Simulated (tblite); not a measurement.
Species: C3H11FSi2.
Geometry (GFN2-xTB, Å), atoms numbered from 1 in this order:
```xyz
17
C3H11FSi2 angstrom
F      0.5891   -2.0720   -0.4209
C     -0.4666   -1.4786    0.2417
C     -0.5327    0.0049   -0.0585
Si    -2.2021    0.7264    0.5243
C      0.6400    0.7596    0.5735
Si     2.3758    0.1809    0.0222
H     -1.3649   -2.0064   -0.0950
H     -0.3058   -1.6682    1.3075
H     -0.4582    0.1111   -1.1466
H     -2.2394    2.1443    0.1704
H     -3.3012    0.0092   -0.1243
H     -2.3030    0.5695    1.9765
H      0.5629    0.6940    1.6618
H      0.5357    1.8183    0.3258
H      3.3060    1.2648    0.3634
H      2.7813   -1.0230    0.7424
H      2.3761   -0.0228   -1.4246
```

Computed values, GFN2-xTB/tblite, gas phase, harmonic and unscaled. The method is semi-empirical: single wavenumbers can be off by several per cent or more. Modes of hydrogen on silicon can be 10 to 20 % off. One conformer, not necessarily the lowest.

Harmonic wavenumbers (cm⁻¹): 72.8, 97.6, 112.0, 149.8, 194.0, 203.1, 256.6, 353.2, 391.2, 514.7, 529.2, 546.5, 562.5, 736.0, 763.1, 771.7, 777.6, 781.3, 787.4, 794.9, 814.3, 822.0, 914.9, 990.0, 1034.6, 1121.7, 1145.7, 1195.8, 1251.7, 1270.5, 1318.8, 1344.2, 1453.7, 1486.5, 2224.4, 2265.4, 2267.5, 2285.0, 2286.3, 2294.7, 2925.3, 2940.9, 2950.3, 2954.5, 2970.5.

A = 3204, B = 1309, C = 982.6 MHz; mass 122.038 u (most abundant isotopes); point group C1, symmetry number 1.

Question: Zero-point energy?

Answer: ½Σν̃ = 26962 cm⁻¹ = 322.54 kJ/mol.

Question: What is S at 500 K and 1 bar for an ideal gas of classical rigid rotors and harmonic oscillators?

Answer: Translation 179.52, rotation 126.72, vibration 192.69: S = 498.9 J/(mol K).

Question: And Cp and H(500 K) − H(0)?

Answer: Cp = 226.57 J/(mol K), of which vibrations give 193.32 (their classical limit is 45 R = 374.2); H(500 K) − H(0) = 67.41 kJ/mol without the zero-point energy, 50.78 from vibrations.

Question: Blend soft modes into free rotors: weight 1/[1 + (100 cm⁻¹/ν̃)⁴] for the oscillator and the rest for a rotor with moment μB/(μ + B), μ = h/(8π²ν), B = 10⁻⁴⁴ kg m². What vibrational entropy results?

Answer: 183.28 J/(mol K) in place of 192.69, which changes −T·S at 500 K by +4.70 kJ/mol.

Question: How do the functions run with temperature in this model?

Answer: 
| T (K) | S (J/(mol K)) | Cp (J/(mol K)) | H − H(0) (kJ/mol) | G − H(0) (kJ/mol) | ln q(vib) |
| --- | --- | --- | --- | --- | --- |
| 100 | 281.3 | 75.4 | 5.17 | -22.96 | 1.22 |
| 200 | 345.8 | 115.9 | 14.71 | -54.45 | 3.58 |
| 300 | 400.9 | 158.5 | 28.45 | -91.82 | 6.02 |
| 800 | 620.5 | 289.9 | 145.73 | -350.65 | 18.00 |
| 1000 | 688.3 | 317.3 | 206.60 | -481.67 | 22.33 |

q(vib) and H(0) count from the zero-point level.

Hindered rotation and anharmonicity are outside this model. Other conformers, if any are populated, would add a mixing term that is left out. The structure is chiral; the term R ln 2 for an equal mix with its mirror image is left out.

Run time: the GFN2-xTB harmonic vibrations run behind this (17 atoms in its input) needed 0.57 s of wall time on one thread of Arm Neoverse V1, with a peak memory of 0.18 GiB. The host was shared, so the time is rough.
